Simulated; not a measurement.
The numbers below are computed, except where a source is named.
Species: Cf II. Configuration: [Rn] 5f10 6d1 (not the ground configuration). Code: a radial shooting solver on a logarithmic mesh with Libxc functionals. Model: Dirac Kohn-Sham, LDA (Slater exchange, Perdew-Wang correlation), spin-unpolarised, spherical densities, finite nucleus; open shells fill j = l - 1/2 first; Fermi nuclear charge, rms radius 5.84 fm (estimated from 0.836 A^(1/3) + 0.57 fm).

Spin-orbit splittings of the eigenvalues, e(l+1/2) - e(l-1/2), with zeta = 2 splitting/(2l+1) and mean radii in bohr:

shell  occ.  splitting (eV)  zeta (eV)  <r> j=l-1/2  <r> j=l+1/2
2p        6            5260       3507      0.04102      0.05209
3p        6            1232      821.2       0.1250       0.1448
3d       10           240.5      96.22       0.1244       0.1301
4p        6           331.5      221.0       0.2859       0.3242
4d       10           59.53      23.81       0.3184       0.3295
4f       14           16.32      4.662       0.3132       0.3185
5p        6           84.79      56.53       0.6084       0.6896
5d       10           12.59      5.036       0.7580       0.7862
5f       10           1.609     0.4596        1.184        1.237
6p        6           12.89      8.595        1.463        1.747
6d        1          0.5518     0.2207        3.000        3.215

Run time: the run behind this took 0.39 s of wall time on one thread (processor not recorded).
